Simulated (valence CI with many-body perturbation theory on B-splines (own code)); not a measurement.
Ac LVIII: what each term of the Hamiltonian does

Calculated by configuration interaction combined with many-body perturbation theory (CI+MBPT): four valence electrons over a frozen Dirac-Fock core [Ar] 3d10, radial functions for each j: 11 s, 11 p, 9 d, 7 f, 5 g, 2 h, 1 i, with the one-electron correlation potential Σ1 (screened to all orders), the two-electron term Σ2, the three-electron term Σ3, Breit, model QED; selected single and double excitations, second order for the rest (own B-spline code, finite nucleus).

No measured spectrum was set against this ion. As an estimate, large intervals hold to a few tenths of a per cent, small ones and those within an open d or f shell to about a per cent.

Each rung adds one term. CI alone is the Dirac-Coulomb CI over the frozen core; QED comes last and gives the full result, which names the levels. Energies are above (4s^2 4p1/2^2) J=0 on the same rung, in eV.

Levels are named by their leading jj configuration (3d3/2^4 stands for four electrons in 3d with j = 3/2), which in mixed levels can hold well under half, so a name can repeat and another be missing. Letters in brackets count levels of one name in rising energy.

```
                     Level  CI alone
    (4s^2 4p1/2 4p3/2) J=1    256.10
    (4s^2 4p1/2 4p3/2) J=2    261.80
    (4s 4p1/2^2 4p3/2) J=2    394.40
    (4s 4p1/2^2 4p3/2) J=1    413.93
    (4s^2 4p1/2 4d3/2) J=2    464.74
    (4s^2 4p1/2 4d3/2) J=1    490.71
        (4s^2 4p3/2^2) J=2    522.15
    (4s^2 4p1/2 4d5/2) J=2    532.34
    (4s^2 4p1/2 4d5/2) J=3    533.57
        (4s^2 4p3/2^2) J=0    534.16
    (4s 4p1/2^2 4d3/2) J=1    604.50
    (4s 4p1/2^2 4d3/2) J=2    609.75
(4s 4p1/2 4p3/2^2) J=2 [a]    644.88
    (4s 4p1/2 4p3/2^2) J=3    657.10
    (4s 4p1/2 4p3/2^2) J=0    664.27
    (4s 4p1/2^2 4d5/2) J=3    668.65
```

Q: What do these energies become with core correlation, Breit and QED?

A: (4s^2 4p1/2 4p3/2) J=1 254.21 (-1.896); (4s^2 4p1/2 4p3/2) J=2 259.72 (-2.071); (4s 4p1/2^2 4p3/2) J=2 391.87 (-2.530); (4s 4p1/2^2 4p3/2) J=1 410.77 (-3.167); (4s^2 4p1/2 4d3/2) J=2 461.12 (-3.627); (4s^2 4p1/2 4d3/2) J=1 485.95 (-4.758); (4s^2 4p3/2^2) J=2 518.22 (-3.930); (4s^2 4p1/2 4d5/2) J=2 527.44 (-4.899); (4s^2 4p1/2 4d5/2) J=3 528.68 (-4.891); (4s^2 4p3/2^2) J=0 530.17 (-3.990); (4s 4p1/2^2 4d3/2) J=1 600.37 (-4.126); (4s 4p1/2^2 4d3/2) J=2 605.47 (-4.280); (4s 4p1/2 4p3/2^2) J=2 [a] 640.65 (-4.235); (4s 4p1/2 4p3/2^2) J=3 652.42 (-4.682); (4s 4p1/2 4p3/2^2) J=0 659.86 (-4.414); (4s 4p1/2^2 4d5/2) J=3 663.24 (-5.409).

Q: How does the ionisation energy move along the ladder, and which term matters most?

A: CI alone 3817.1, + Σ1 3819.3, + Σ2 3819.7, + Σ3 3819.6, + Breit 3813.5, + QED 3813.2 eV. The largest step is Breit, -6.1 eV. NIST lists 3811 ± 6 eV (theoretical).

Cost: the calculation behind this took 3.9 min of wall time on one thread of Arm Neoverse V1. The host was shared, so the time is rough.
